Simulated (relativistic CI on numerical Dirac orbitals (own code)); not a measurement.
# Ions with 55 electrons, Cm41+ to Lr48+

Computed by Dirac-Coulomb-Breit CI, KLI orbitals optimised for each configuration, model QED (radiative potential, 1s self-energy scaled to tabulated hydrogen-like ionisation energies), unscaled Slater integrals (own radial code, finite nucleus).

Configuration list (outside the closed core [Kr] 4d10): 4f⁷5s², 5s²5p⁶6s, 4f5s²5p⁶, 4f⁹, 4f⁸5s. The list is cut by size and lacks configurations that can hold low levels.

Energies above each ion's lowest level, in eV. Levels are followed by their leading LS label, which can pass from one level to another where the coupling changes.

| Ion | 4f⁹ ⁶H°15/2 | 4f⁹ ⁴F°9/2 | 4f⁹ ⁴G°11/2 | 4f⁹ ²D°5/2 | 4f⁹ ⁶H°13/2 | 4f⁹ ²F°7/2 | 4f⁹ ⁶F°11/2 |
| --- | --- | --- | --- | --- | --- | --- | --- |
| Cm41+ | 0 | 4.3279 | 5.5755 | 12.662 | 13.413 | 13.76 | 16.283 |
| Bk42+ | 16.268 | 4.4037 | 5.7227 | 12.978 | 14.434 | 14.237 | 17.374 |
| Cf43+ | ? | ? | ? | ? | ? | ? | ? |
| Es44+ | 18.333 | 4.5602 | 6.0186 | 13.608 | 16.635 | 15.188 | 19.715 |
| Fm45+ | 19.451 | 4.6407 | 6.1673 | 13.923 | 17.817 | 15.661 | 20.967 |
| Md46+ | 20.628 | 4.7226 | 6.3165 | 14.238 | 19.055 | 16.133 | 22.276 |
| No47+ | 21.864 | 4.8059 | 6.4662 | 14.554 | 20.352 | 16.604 | 23.644 |
| Lr48+ | 23.161 | 4.8905 | 6.6165 | 14.87 | 21.708 | 17.074 | 25.071 |

(1) Fill in the row of Cf43+.

The lowest level keeps the configuration 4f⁹ and J = 15/2 throughout.

Between Z = 100 and 103 the energy of 4f⁹ ⁶H°15/2 follows a local power law Z^5.9. For orientation: electrostatic splittings inside a shell grow about linearly with the screened charge, excitations that change n as its square, and fine structure as its fourth power; written in Z itself the exponents are larger, since the screened charge grows faster in proportion.

Answers

(1) 4f⁹ ⁶H°15/2 17.273, 4f⁹ ⁴F°9/2 4.4812, 4f⁹ ⁴G°11/2 5.8704, 4f⁹ ²D°5/2 13.293, 4f⁹ ⁶H°13/2 15.507, 4f⁹ ²F°7/2 14.713, 4f⁹ ⁶F°11/2 18.518 (eV).

Cost: 8 timed runs behind this took 0.55 to 0.59 s of wall time each (median 0.56 s), on one thread of Intel Xeon Platinum 8375C (Ice Lake). The hosts were shared with other jobs.
